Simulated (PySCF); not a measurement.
## Ionisation energy along the 18-electron series

Calculated with PySCF 2.14 and a two-component X2C-1e Hamiltonian (Gaussian nucleus, no Breit or QED terms), each ion in its own even-tempered basis scaled to its charge; GMP2 freezes 1s2 and drops the highest virtual spinors. Values in eV. NIST values: (m) measured, (s) semi-empirical, (t) theoretical.

| ion | configuration | GHF (spin-free) | GMP2 (spin-free) | GHF (screened spin-orbit) | GMP2 (screened spin-orbit) | NIST |
| --- | --- | --- | --- | --- | --- | --- |
| Lr⁸⁵⁺ | [Ar] | 13187.5 | 13188.8 | 12722.9 | 12724.2 | 12710 ± 220 (t) |
| Db⁸⁷⁺ | [Ar] | 13824.1 | 13825.4 | 13315.9 | 13317.1 | 13300 ± 250 (t) |

Q: Fill in the row of Rf⁸⁶⁺.

A: configuration: [Ar]; GHF (spin-free): 13503.6; GMP2 (spin-free): 13504.9; GHF (screened spin-orbit): 13017.5; GMP2 (screened spin-orbit): 13018.9; NIST: 13010 ± 240 (t).
